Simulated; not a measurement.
Results of a calculation; reference values are marked as such.
Species: the seaborgium ion Sg4+. Configuration: [Rn] 5f14 6d2.

Level of theory: scalar-relativistic Kohn-Sham, PBE, spin-polarised, spherical densities, finite nucleus; open shells are filled with parallel spins first (spin-orbit coupling, left out, can overturn this in heavy ions); Fermi nuclear charge, rms radius 5.97 fm (estimated from 0.836 A^(1/3) + 0.57 fm) (a radial shooting solver on a logarithmic mesh with Libxc functionals).

Energy parts (Ry):
part                        energy
total                  -80902.5444
kinetic                102491.6471
electron-nucleus      -211206.1879
Hartree                 29037.9483
exchange-correlation    -1225.9518

Orbitals (lengths in bohr, moments of r in powers of bohr; r(90%) holds 90 % of the orbital's charge):
\begin{tabular}{lrrrr}
orbital & occ. & eigenvalue (Ry) & r(90%) & <r> \\ \hline
1s up & 1 & -12181.80 & 0.0205 & 0.01087 \\
1s down & 1 & -12181.80 & 0.0205 & 0.01087 \\
2s up & 1 & -2417.065 & 0.0718 & 0.04558 \\
2s down & 1 & -2417.061 & 0.0718 & 0.04558 \\
2p up & 3 & -1884.763 & 0.0734 & 0.04465 \\
2p down & 3 & -1884.760 & 0.0734 & 0.04465 \\
3s up & 1 & -639.3830 & 0.174 & 0.1184 \\
3s down & 1 & -639.3819 & 0.174 & 0.1184 \\
3p up & 3 & -496.0413 & 0.189 & 0.1263 \\
3p down & 3 & -496.0403 & 0.189 & 0.1263 \\
3d up & 5 & -398.4223 & 0.179 & 0.1159 \\
3d down & 5 & -398.4198 & 0.179 & 0.1159 \\
4s up & 1 & -178.5492 & 0.362 & 0.2530 \\
4s down & 1 & -178.5461 & 0.362 & 0.2530 \\
4p up & 3 & -132.0365 & 0.403 & 0.2796 \\
4p down & 3 & -132.0337 & 0.403 & 0.2796 \\
4d up & 5 & -94.83270 & 0.425 & 0.2886 \\
4d down & 5 & -94.82934 & 0.425 & 0.2886 \\
4f up & 7 & -58.71079 & 0.421 & 0.2762 \\
4f down & 7 & -58.70767 & 0.421 & 0.2762 \\
5s up & 1 & -45.55041 & 0.712 & 0.5059 \\
5s down & 1 & -45.54266 & 0.712 & 0.5059 \\
5p up & 3 & -30.35512 & 0.821 & 0.5794 \\
5p down & 3 & -30.34874 & 0.821 & 0.5794 \\
5d up & 5 & -17.21552 & 0.957 & 0.6616 \\
5d down & 5 & -17.20936 & 0.956 & 0.6614 \\
5f up & 7 & -5.19299 & 1.33 & 0.8591 \\
5f down & 7 & -5.17156 & 1.32 & 0.8545 \\
6s up & 1 & -9.66821 & 1.53 & 1.079 \\
6s down & 1 & -9.62416 & 1.52 & 1.075 \\
6p up & 3 & -5.94771 & 1.93 & 1.348 \\
6p down & 3 & -5.86036 & 1.92 & 1.340 \\
6d up & 2 & -3.00695 & 2.75 & 1.881 \\
6d down & 0 & -2.88481 & 2.76 & 1.880 \\
\end{tabular}

The highest occupied level is 6d up at -40.912 eV. The density falls to 0.001 e/bohr^3 at r = 3.36 bohr. The electron density at the nucleus is 2.341e+07 e/bohr^3 (large components only). The spin density at the nucleus is -74.32 e/bohr^3 (1s -0.23, 2s -3.62, 3s 1.34, 4s 2.07, 5s 0.92, 6s -74.80).

The calculation behind this took 0.36 s of wall time on one thread (processor not recorded).
